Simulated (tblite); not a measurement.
Species: C₆H₇F₃NP.
Geometry (GFN2-xTB, Å), atoms numbered from 1 in this order:
```xyz
18
C6H7F3NP angstrom
C     -2.0398   -0.9292   -0.5634
P     -0.9600    0.4906   -1.0301
N      0.5423    0.0120   -0.3799
C      1.7202    0.2402   -1.0613
C      2.7527   -0.2703   -0.3417
C      2.2004   -0.8375    0.8325
C      0.8539   -0.6556    0.7836
C     -1.5383    1.6066    0.4076
F     -2.7904    2.0325    0.1785
F     -1.5541    1.0152    1.6132
F     -0.7611    2.6898    0.5171
H     -1.7605   -1.7852   -1.1754
H     -3.0721   -0.6622   -0.7867
H     -1.9498   -1.1872    0.4908
H      1.7077    0.7521   -2.0041
H      3.7911   -0.2500   -0.6073
H      2.7452   -1.3230    1.6181
H      0.1037   -0.9326    1.4968
```

Computed values, GFN2-xTB/tblite, gas phase, harmonic and unscaled. The method is semi-empirical: single wavenumbers can be off by several per cent or more. One conformer, not necessarily the lowest.

Harmonic wavenumbers (cm⁻¹): 26.7, 46.1, 81.4, 132.2, 167.5, 188.6, 201.9, 240.7, 266.2, 328.9, 417.2, 465.6, 472.3, 506.1, 566.7, 576.8, 659.1, 735.6, 757.1, 767.1, 826.1, 830.6, 847.5, 866.5, 882.0, 915.9, 1042.4, 1058.5, 1065.0, 1079.8, 1085.5, 1093.0, 1190.2, 1216.8, 1314.5, 1317.7, 1397.0, 1419.8, 1432.8, 1457.8, 1571.7, 3002.6, 3012.3, 3017.9, 3150.4, 3160.4, 3171.0, 3177.4.

A = 1774, B = 685.8, C = 643.5 MHz; mass 181.027 u (most abundant isotopes); point group C1, symmetry number 1.

**Question.** Zero-point energy?

**Answer.** ½Σν̃ = 26603 cm⁻¹ = 318.25 kJ/mol.

**Question.** What is S at 500 K and 1 bar for an ideal gas of classical rigid rotors and harmonic oscillators?

**Answer.** Translation 184.44, rotation 133.63, vibration 247.23: S = 565.3 J/(mol K).

**Question.** And Cp and H(500 K) − H(0)?

**Answer.** Cp = 258.59 J/(mol K), of which vibrations give 225.33 (their classical limit is 48 R = 399.1); H(500 K) − H(0) = 77.69 kJ/mol without the zero-point energy, 61.06 from vibrations.

**Question.** What must be added to the electronic energy to get the Gibbs energy at 500 K and 1 bar?

**Answer.** ZPE + [H(500 K) − H(0)] − T·S = 318.25 + 77.69 − 282.65 = 113.29 kJ/mol.

**Question.** How do the functions run with temperature in this model?

**Answer.** 
```json
{"T (K)": "100", "S (J/(mol K))": "314.0", "Cp (J/(mol K))": "87.5", "H − H(0) (kJ/mol)": "6.04", "G − H(0) (kJ/mol)": "-25.36", "ln q(vib)": "2.69"}
{"T (K)": "200", "S (J/(mol K))": "389.2", "Cp (J/(mol K))": "134.7", "H − H(0) (kJ/mol)": "17.15", "G − H(0) (kJ/mol)": "-60.68", "ln q(vib)": "5.90"}
{"T (K)": "300", "S (J/(mol K))": "452.9", "Cp (J/(mol K))": "182.5", "H − H(0) (kJ/mol)": "33.02", "G − H(0) (kJ/mol)": "-102.84", "ln q(vib)": "9.02"}
{"T (K)": "800", "S (J/(mol K))": "702.3", "Cp (J/(mol K))": "322.2", "H − H(0) (kJ/mol)": "165.89", "G − H(0) (kJ/mol)": "-395.96", "ln q(vib)": "23.39"}
{"T (K)": "1000", "S (J/(mol K))": "777.1", "Cp (J/(mol K))": "347.4", "H − H(0) (kJ/mol)": "233.00", "G − H(0) (kJ/mol)": "-544.08", "ln q(vib)": "28.41"}
```

q(vib) and H(0) count from the zero-point level.

Hindered rotation and anharmonicity are outside this model. Other conformers, if any are populated, would add a mixing term that is left out. The structure is chiral; the term R ln 2 for an equal mix with its mirror image is left out.
